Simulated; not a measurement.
The multiplicity was assumed; other spin states weren't computed. def2 core potentials replace the inner electrons of Ir. The geometry has D9h symmetry (within 0.05 Å) and had no frequency check at the DFT level, so a distortion to lower symmetry isn't ruled out.

Species: IrB9 wheel (charge 0, multiplicity 1).

Method: PBE-D3(BJ)/def2-SVP. No frequencies were computed at this level.

Input:
```yaml
crystal:
  periodic: [false, false, false]
  atoms:
    - { symbol: Ir, position_ang: [-0.001098, 0.002701, 0.5876] }
    - { symbol: B, position_ang: [2.2129, -0.002212, -0.064208] }
    - { symbol: B, position_ang: [1.693607, 1.419891, -0.070808] }
    - { symbol: B, position_ang: [0.385411, 2.181298, -0.072105] }
    - { symbol: B, position_ang: [-1.10479, 1.917106, -0.071899] }
    - { symbol: B, position_ang: [-2.078896, 0.758311, -0.069994] }
    - { symbol: B, position_ang: [-2.079604, -0.755589, -0.066091] }
    - { symbol: B, position_ang: [-1.10651, -1.915394, -0.060193] }
    - { symbol: B, position_ang: [0.383788, -2.181302, -0.055398] }
    - { symbol: B, position_ang: [1.695092, -1.424809, -0.056903] }
basis:
  gaussian: { orbitals: def2-svp }
hamiltonian:
  xc: pbe
  dispersion: d3bj
relax:
  max_steps: 150
```

Output:

```
Functional definition: PBE
1680 factors; their error is unknown
mean field evaluation 1: about -8887.3153 eV, gradient 8.6e1 eV
mean field evaluation 2: about -8794.0405 eV, gradient 2.0e2 eV
mean field evaluation 4: about -8903.7403 eV, gradient 4.4e1 eV
mean field evaluation 8: about -8908.1324 eV, gradient 4.9e-1 eV
mean field evaluation 16: about -8908.0673 eV, gradient 1.5e-3 eV
mean field -8908.06730190 eV, -327.3654352398 hartree, gradient 3.0e-5 eV, S^2 0.000000; 0 other end points of the search recorded, 0 dependent functions left out
reference -8908.06733954 eV, -327.3654366230 hartree; 31, 31 occupied and 127, 127 virtual orbitals, 1680 factors
relax step   1: F+E_penalty+E_count = -8908.49326188 eV  Δ(F+E_penalty+E_count) = +0.000e0 eV  max|allowed force component| = 2.156e0 eV/Å  Δτ_max = 0.0000 Å  (34 SCF iters, accepted)
these checks for a lower state are left out or cut short: starts, cluster_reference, orbital_swaps, neighbouring_geometries, increment
1680 factors; their error is unknown
mean field -8908.64440726 eV, -327.3866434706 hartree, gradient 2.0e-5 eV, S^2 0.000000; 0 other end points of the search recorded, 0 dependent functions left out
reference -8908.64444401 eV, -327.3866448213 hartree; 31, 31 occupied and 127, 127 virtual orbitals, 1680 factors
relax step   2: F+E_penalty+E_count = -8909.06361619 eV  Δ(F+E_penalty+E_count) = -5.704e-1 eV  max|allowed force component| = 1.175e0 eV/Å  Δτ_max = 0.1961 Å  (44 SCF iters, accepted)
these checks for a lower state are left out or cut short: starts, cluster_reference, orbital_swaps, neighbouring_geometries, increment
1680 factors; their error is unknown
mean field evaluation 32: about -8908.2135 eV, gradient 4.9e1 eV
mean field -8908.86915585 eV, -327.3949028290 hartree, gradient 1.7e-5 eV, S^2 0.000000; 0 other end points of the search recorded, 0 dependent functions left out
reference -8908.86919251 eV, -327.3949041763 hartree; 31, 31 occupied and 127, 127 virtual orbitals, 1680 factors
relax step   3: F+E_penalty+E_count = -8909.28422910 eV  Δ(F+E_penalty+E_count) = -2.206e-1 eV  max|allowed force component| = 5.145e-1 eV/Å  Δτ_max = 0.1949 Å  (44 SCF iters, accepted)
these checks for a lower state are left out or cut short: starts, cluster_reference, orbital_swaps, neighbouring_geometries, increment
1680 factors; their error is unknown
mean field -8908.92431214 eV, -327.3969297854 hartree, gradient 1.2e-5 eV, S^2 0.000000; 0 other end points of the search recorded, 0 dependent functions left out
reference -8908.92434904 eV, -327.3969311413 hartree; 31, 31 occupied and 127, 127 virtual orbitals, 1680 factors
relax step   4: F+E_penalty+E_count = -8909.33839892 eV  Δ(F+E_penalty+E_count) = -5.417e-2 eV  max|allowed force component| = 1.918e-2 eV/Å  Δτ_max = 0.1886 Å  (42 SCF iters, accepted)
these checks for a lower state are left out or cut short: starts, cluster_reference, orbital_swaps, neighbouring_geometries, increment
1680 factors; their error is unknown
mean field -8908.92441859 eV, -327.3969336973 hartree, gradient 1.3e-5 eV, S^2 0.000000; 0 other end points of the search recorded, 0 dependent functions left out
reference -8908.92445549 eV, -327.3969350532 hartree; 31, 31 occupied and 127, 127 virtual orbitals, 1680 factors
relax step   5: F+E_penalty+E_count = -8909.33848739 eV  Δ(F+E_penalty+E_count) = -8.848e-5 eV  max|allowed force component| = 2.192e-4 eV/Å  Δτ_max = 0.0080 Å  (33 SCF iters, accepted)
1680 factors; their error is unknown
mean field evaluation 64: about -8908.9730 eV, gradient 2.0e0 eV
mean field -8908.92441859 eV, -327.3969336973 hartree, gradient 1.3e-5 eV, S^2 0.000000; 1 other end points of the search recorded, 0 dependent functions left out
reference -8908.92445549 eV, -327.3969350532 hartree; 31, 31 occupied and 127, 127 virtual orbitals, 1680 factors
Total energy: -8909.33852429 eV, -327.4121518012 hartree
Atom 0 at     0.000018    -0.000000    -0.000024 Å, force     0.000211    -0.000014     0.000057 eV/Å
Atom 1 at     2.282864    -0.001346     0.001305 Å, force     0.000137     0.000007     0.000027 eV/Å
Atom 2 at     1.749652     1.466366    -0.005105 Å, force    -0.000121    -0.000090     0.000115 eV/Å
Atom 3 at     0.397731     2.247929    -0.007471 Å, force     0.000024     0.000219    -0.000062 eV/Å
Atom 4 at    -1.140284     1.977692    -0.006909 Å, force    -0.000001    -0.000020    -0.000097 eV/Å
Atom 5 at    -2.144748     0.782046    -0.004940 Å, force    -0.000105     0.000109    -0.000007 eV/Å
Atom 6 at    -2.145665    -0.779522    -0.000735 Å, force    -0.000174    -0.000078     0.000082 eV/Å
Atom 7 at    -1.142625    -1.976344     0.005614 Å, force     0.000053    -0.000017     0.000044 eV/Å
Atom 8 at     0.395064    -2.248407     0.010047 Å, force     0.000012    -0.000094    -0.000104 eV/Å
Atom 9 at     1.747893    -1.468413     0.008219 Å, force    -0.000036    -0.000022    -0.000055 eV/Å
Dipole moment:    -0.000034    -0.000000    -0.000021 e Å
```

Cost: around 50 core-seconds (rough).
